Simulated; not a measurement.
The numbers below are computed, except where a source is named.
The radon ion Rn4+, configuration [Hg] 6p1 7s1 (not the ground configuration).

Code: a radial shooting solver on a logarithmic mesh with Libxc functionals. Model: Dirac Kohn-Sham, PBE, spin-unpolarised, spherical densities, finite nucleus; open shells are shared between the two j in proportion to 2j + 1; Fermi nuclear charge, rms radius 5.6915 fm.

Energy parts (eV):
part                       energy
total                  -642392.42
kinetic                 760976.66
electron-nucleus      -1632598.38
Hartree                 240729.79
exchange-correlation    -11500.50

Orbitals (lengths in bohr, moments of r in powers of bohr; r(max) is where P^2 peaks; r(90%) holds 90 % of the orbital's charge):
[
 {"orbital": "1s1/2", "occ.": "2", "eigenvalue (eV)": "-98404.45", "<1/r>": "109.2", "r(90%)": "0.0277", "r(max)": "0.009126", "small-component weight": "1.09e-01"},
 {"orbital": "2s1/2", "occ.": "2", "eigenvalue (eV)": "-17942.99", "<1/r>": "27.24", "r(90%)": "0.0985", "r(max)": "0.05366", "small-component weight": "2.53e-02"},
 {"orbital": "2p1/2", "occ.": "2", "eigenvalue (eV)": "-17275.05", "<1/r>": "27.20", "r(90%)": "0.0857", "r(max)": "0.03889", "small-component weight": "2.55e-02"},
 {"orbital": "2p3/2", "occ.": "4", "eigenvalue (eV)": "-14524.56", "<1/r>": "21.08", "r(90%)": "0.0982", "r(max)": "0.04708", "small-component weight": "2.21e-02"},
 {"orbital": "3s1/2", "occ.": "2", "eigenvalue (eV)": "-4436.483", "<1/r>": "9.968", "r(90%)": "0.240", "r(max)": "0.1511", "small-component weight": "8.60e-03"},
 {"orbital": "3p1/2", "occ.": "2", "eigenvalue (eV)": "-4131.196", "<1/r>": "9.882", "r(90%)": "0.231", "r(max)": "0.1403", "small-component weight": "8.56e-03"},
 {"orbital": "3p3/2", "occ.": "4", "eigenvalue (eV)": "-3509.117", "<1/r>": "8.274", "r(90%)": "0.255", "r(max)": "0.1568", "small-component weight": "7.57e-03"},
 {"orbital": "3d3/2", "occ.": "4", "eigenvalue (eV)": "-3009.963", "<1/r>": "8.175", "r(90%)": "0.229", "r(max)": "0.1212", "small-component weight": "7.46e-03"},
 {"orbital": "3d5/2", "occ.": "6", "eigenvalue (eV)": "-2879.706", "<1/r>": "7.830", "r(90%)": "0.236", "r(max)": "0.1257", "small-component weight": "7.20e-03"},
 {"orbital": "4s1/2", "occ.": "2", "eigenvalue (eV)": "-1094.308", "<1/r>": "4.253", "r(90%)": "0.511", "r(max)": "0.3380", "small-component weight": "3.03e-03"},
 {"orbital": "4p1/2", "occ.": "2", "eigenvalue (eV)": "-959.3122", "<1/r>": "4.145", "r(90%)": "0.517", "r(max)": "0.3347", "small-component weight": "2.93e-03"},
 {"orbital": "4p3/2", "occ.": "4", "eigenvalue (eV)": "-802.9342", "<1/r>": "3.590", "r(90%)": "0.566", "r(max)": "0.3674", "small-component weight": "2.55e-03"},
 {"orbital": "4d3/2", "occ.": "4", "eigenvalue (eV)": "-583.5972", "<1/r>": "3.401", "r(90%)": "0.583", "r(max)": "0.3569", "small-component weight": "2.34e-03"},
 {"orbital": "4d5/2", "occ.": "6", "eigenvalue (eV)": "-554.4543", "<1/r>": "3.280", "r(90%)": "0.599", "r(max)": "0.3666", "small-component weight": "2.25e-03"},
 {"orbital": "4f5/2", "occ.": "6", "eigenvalue (eV)": "-268.1741", "<1/r>": "2.976", "r(90%)": "0.634", "r(max)": "0.3186", "small-component weight": "1.90e-03"},
 {"orbital": "4f7/2", "occ.": "8", "eigenvalue (eV)": "-261.1283", "<1/r>": "2.930", "r(90%)": "0.643", "r(max)": "0.3230", "small-component weight": "1.86e-03"},
 {"orbital": "5s1/2", "occ.": "2", "eigenvalue (eV)": "-248.6737", "<1/r>": "1.822", "r(90%)": "1.09", "r(max)": "0.7208", "small-component weight": "8.84e-04"},
 {"orbital": "5p1/2", "occ.": "2", "eigenvalue (eV)": "-199.6639", "<1/r>": "1.707", "r(90%)": "1.16", "r(max)": "0.7488", "small-component weight": "7.95e-04"},
 {"orbital": "5p3/2", "occ.": "4", "eigenvalue (eV)": "-166.8831", "<1/r>": "1.505", "r(90%)": "1.28", "r(max)": "0.8223", "small-component weight": "6.72e-04"},
 {"orbital": "5d3/2", "occ.": "4", "eigenvalue (eV)": "-96.1879", "<1/r>": "1.261", "r(90%)": "1.54", "r(max)": "0.9185", "small-component weight": "4.91e-04"},
 {"orbital": "5d5/2", "occ.": "6", "eigenvalue (eV)": "-91.6673", "<1/r>": "1.218", "r(90%)": "1.58", "r(max)": "0.9449", "small-component weight": "4.65e-04"},
 {"orbital": "6s1/2", "occ.": "2", "eigenvalue (eV)": "-65.0785", "<1/r>": "0.7608", "r(90%)": "2.44", "r(max)": "1.592", "small-component weight": "2.06e-04"},
 {"orbital": "6p1/2", "occ.": "0.333333", "eigenvalue (eV)": "-51.5893", "<1/r>": "0.6760", "r(90%)": "2.74", "r(max)": "1.753", "small-component weight": "1.66e-04"},
 {"orbital": "6p3/2", "occ.": "0.666667", "eigenvalue (eV)": "-46.0113", "<1/r>": "0.6081", "r(90%)": "3.00", "r(max)": "1.930", "small-component weight": "1.41e-04"},
 {"orbital": "6d3/2", "occ.": "0", "eigenvalue (eV)": "-29.2812", "<1/r>": "0.4613", "r(90%)": "3.95", "r(max)": "2.498", "small-component weight": "8.64e-05"},
 {"orbital": "6d5/2", "occ.": "0", "eigenvalue (eV)": "-28.6475", "<1/r>": "0.4507", "r(90%)": "4.04", "r(max)": "2.563", "small-component weight": "8.35e-05"},
 {"orbital": "7s1/2", "occ.": "1", "eigenvalue (eV)": "-27.4822", "<1/r>": "0.3716", "r(90%)": "4.83", "r(max)": "3.377", "small-component weight": "6.39e-05"},
 {"orbital": "7p1/2", "occ.": "0", "eigenvalue (eV)": "-23.1104", "<1/r>": "0.3359", "r(90%)": "5.39", "r(max)": "3.764", "small-component weight": "5.49e-05"},
 {"orbital": "7p3/2", "occ.": "0", "eigenvalue (eV)": "-21.4682", "<1/r>": "0.3147", "r(90%)": "5.74", "r(max)": "4.043", "small-component weight": "5.05e-05"}
]

The highest occupied level is 7s1/2 at -27.482 eV. The configuration is held as typed, so some empty levels lie below it. The electron density at the nucleus is 3.76e+06 e/bohr^3.

Run on one thread of a shared host, so times are rough (Intel(R) Xeon(R) Platinum 8259CL CPU @ 2.50GHz): 0.28 s of CPU time, 0.28 s wall, 15 iterations on 2266 mesh points.
